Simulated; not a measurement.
C₈H₁₈F₂N₄Zr⁻, that is cis-ZrF2(amdMe)2 with one electron more. Charge -1, multiplicity 2. Geometry PBE-D4/def2-SVP, that of the neutral singlet; atoms count from 1.

```csv
atom,x (Å),y (Å),z (Å)
Zr1,1.183,0.667,-0.753
F2,1.756,2.525,-0.865
F3,2.520,-0.174,-1.887
N4,-0.985,1.283,-0.524
C5,-1.838,2.181,0.210
C6,-1.401,0.563,-1.574
C7,-2.837,0.518,-2.028
N8,-0.390,-0.087,-2.171
C9,-0.541,-1.022,-3.256
H10,-2.203,3.037,-0.406
H11,-1.273,2.610,1.061
H12,-2.739,1.676,0.635
H13,-3.112,1.484,-2.504
H14,-3.518,0.383,-1.163
H15,-3.018,-0.291,-2.758
H16,0.464,-1.367,-3.569
H17,-1.029,-0.576,-4.153
H18,-1.129,-1.929,-2.975
N19,1.776,0.619,1.388
C20,2.381,1.473,2.380
C21,1.308,-0.621,1.633
C22,1.409,-1.311,2.968
N23,0.770,-1.170,0.544
C24,0.229,-2.502,0.494
H25,1.694,1.714,3.225
H26,2.660,2.432,1.903
H27,3.309,1.038,2.820
H28,0.542,-1.977,3.140
H29,1.479,-0.586,3.800
H30,2.321,-1.944,2.994
H31,-0.237,-2.669,-0.496
H32,-0.559,-2.685,1.263
H33,1.007,-3.292,0.627
```

In the def2 sets Zr takes a core potential; there is no spin–orbit coupling. Single mean-field runs in def2-TZVP are fitted with def2-universal-jkfit. The highest occupied level of the charge -1 doublet lies above zero (up to 1.93 eV). By energy differences it is unbound by 0.48 eV (vertical, against the charge 0 singlet, at PBE0-D4/def2-TZVP) and held by the finite basis.

Estimate the Mulliken populations of the heavy atoms from the PBE0/def2-TZVP orbitals of the program.


```
atom  charge (e)  spin (α − β)  d electrons
 Zr1        1.23          0.58         1.99
  F2       -0.53          0.00            –
  F3       -0.53          0.00            –
  N4       -0.39         -0.03            –
  C5       -0.31          0.00            –
  C6        0.40          0.21            –
  C7       -0.42         -0.03            –
  N8       -0.46          0.00            –
  C9       -0.35          0.00            –
 N19       -0.45         -0.02            –
 C20       -0.34          0.00            –
 C21        0.39          0.21            –
 C22       -0.42         -0.03            –
 N23       -0.41         -0.01            –
 C24       -0.32          0.00            –
```
Mulliken values depend strongly on the basis.

Where does the spin sit?

Summed by element: Zr 0.58, F 0.00, N -0.05, C 0.37, H 0.09, of 1 unpaired in all. Largest on single atoms: Zr1 0.58, C21 0.21, C6 0.21.

And the Mayer bond orders between heavy atoms (over 0.3)?

Zr1–F2 0.81 (1.95 Å); Zr1–F3 0.81 (1.94 Å); Zr1–N4 0.59 (2.27 Å); Zr1–N8 0.57 (2.25 Å); Zr1–N19 0.60 (2.22 Å); Zr1–N23 0.56 (2.29 Å); N4–C5 1.00 (1.44 Å); N4–C6 1.27 (1.34 Å); C6–C7 0.98 (1.51 Å); C6–N8 1.20 (1.34 Å); N8–C9 1.00 (1.44 Å); N19–C20 1.00 (1.44 Å); N19–C21 1.20 (1.35 Å); C21–C22 0.99 (1.51 Å); C21–N23 1.26 (1.33 Å); N23–C24 1.01 (1.44 Å).
